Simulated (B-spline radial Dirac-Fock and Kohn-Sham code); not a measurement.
# Th⁺: scattering cross sections and density moments

System: the Th⁺ ion, [Rn] 6d1 7s2, inside a Watson sphere of charge -1 and radius 2.2 Å (a model of the Madelung potential; inside it an electron's potential energy is raised by 6.5 eV).

These are calculated numbers from a B-spline atomic structure program; the model is Dirac-Fock densities.

| Property | Result |
| --- | --- |
| Sum of ⟨r⟩ | 55.70 bohr |
| Sum of ⟨r²⟩ | 98.66 bohr² |
| Sum of ⟨1/r⟩ | 755.68 per bohr |
| Langevin diamagnetic susceptibility | -78.1 × 10⁻⁶ cm³/mol |
| Lamb shielding (α²/3)Σ⟨1/r⟩ | 13410 ppm |

Coherent scattering is the Thomson cross section weighted by f₀², without anomalous dispersion; incoherent scattering is Klein-Nishina weighted by S. The Lamb formula is the non-relativistic shielding expression. Electron correlation is left out.

```csv
hν (keV),coherent (b),incoherent (b),incoherent per electron (b)
2,4571,3.759,0.0422
5,3317,9.636,0.108
8.0478,2463,14.17,0.159
10,2070,16.61,0.187
30,592.6,29.87,0.336
50,286.6,34.63,0.389
100,93.79,36.47,0.410
500,5.180,25.01,0.281
```

Incoherent scattering overtakes coherent scattering between 100 and 500 keV.
